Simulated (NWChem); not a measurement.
System meant: AlH2SF3; SMILES of its parts S.[F][Al]([F])[F]

The following NWChem deck was run.

```
start job
memory heap 200 mb stack 900 mb global 1100 mb
geometry units angstroms noautosym nocenter noautoz
  Al    -0.098333    -0.632950    -0.044115
  F      1.492133    -0.734494     0.434550
  F     -1.269353    -1.120772     1.022825
  F     -0.406905    -0.783888    -1.672307
  S     -0.223703     1.851884     0.010619
  H      1.121914     1.945281     0.123119
  H     -0.198441     1.910910    -1.341395
end
basis spherical
  * library def2-svp
end
dft
  xc m06-2x
  iterations 150
end
property
  shielding 5 1 2 3 5 6
end
task dft property
```

End of the output:

```
 Vector   32  Occ=0.000000D+00  E= 5.633270D-02
              MO Center=  4.2D-02, -5.1D-01, -1.7D-01, r^2= 5.8D+00
   Bfn.  Coefficient  Atom+Function         Bfn.  Coefficient  Atom+Function
  ----- ------------  ---------------      ----- ------------  ---------------
     4      1.013390  1 Al s                 64      0.526306  5 S  s
    80     -0.500591  6 H  s                 85     -0.500586  7 H  s
    71      0.334278  5 S  px                73     -0.307736  5 S  pz
    12     -0.277024  1 Al py                72      0.271258  5 S  py
    21     -0.236061  2 F  s                 35     -0.235035  3 F  s

 center of mass
 --------------
 x =  -0.19820555 y =  -0.06604401 z =  -0.09871110

 moments of inertia (a.u.)
 ------------------
         899.021700391501          -7.447951260831          -1.366590433978
          -7.447951260831         557.388310581551          14.687249880890
          -1.366590433978          14.687249880890         898.201376590636

     Multipole analysis of the density
     ---------------------------------

     L   x y z        total         alpha         beta         nuclear
     -   - - -        -----         -----         ----         -------
     0   0 0 0     -0.000000    -29.000000    -29.000000     58.000000

     1   1 0 0      0.300707      5.433299      5.433299    -10.565891
     1   0 1 0      1.830836     -0.507167     -0.507167      2.845170
     1   0 0 1     -0.314067      3.203140      3.203140     -6.720347

     2   2 0 0    -32.366185    -84.486959    -84.486959    136.607733
     2   1 1 0      0.740304     -2.834782     -2.834782      6.409867
     2   1 0 1      0.506711     -0.992333     -0.992333      2.491377
     2   0 2 0    -25.508580   -172.034908   -172.034908    318.561235
     2   0 1 1     -1.323253      4.762440      4.762440    -10.848134
     2   0 0 2    -32.029993    -84.090448    -84.090448    136.150902

          -----------------------------------------
          Chemical Shielding Tensors (GIAO, in ppm)
          -----------------------------------------

 ------------------------------------------------------------------------
  xm06: d2 not coded                    0
 ------------------------------------------------------------------------
 ------------------------------------------------------------------------
  current input line :
    22: task dft property
 ------------------------------------------------------------------------
 ------------------------------------------------------------------------
 This error has not yet been assigned to a category
 ------------------------------------------------------------------------
 For more information see the NWChem manual at https://nwchemgit.github.io

0: xm06: d2 not coded:Received an Error in Communication
```

Problem. Can this run be used? If not, why, and what is the fix?

Solution. The program stopped with an error. Cause: this functional's second derivatives, which shieldings need, aren't coded here; the fix takes a hybrid GGA instead. This input runs:
```
start job
memory heap 200 mb stack 900 mb global 1100 mb
geometry units angstroms noautosym nocenter noautoz
  Al    -0.098333    -0.632950    -0.044115
  F      1.492133    -0.734494     0.434550
  F     -1.269353    -1.120772     1.022825
  F     -0.406905    -0.783888    -1.672307
  S     -0.223703     1.851884     0.010619
  H      1.121914     1.945281     0.123119
  H     -0.198441     1.910910    -1.341395
end
basis spherical
  * library def2-svp
end
dft
  xc pbe0
  iterations 150
end
property
  shielding 5 1 2 3 5 6
end
task dft property
```
It converges to -940.61488 Ha (PBE0/def2-SVP, GIAO).
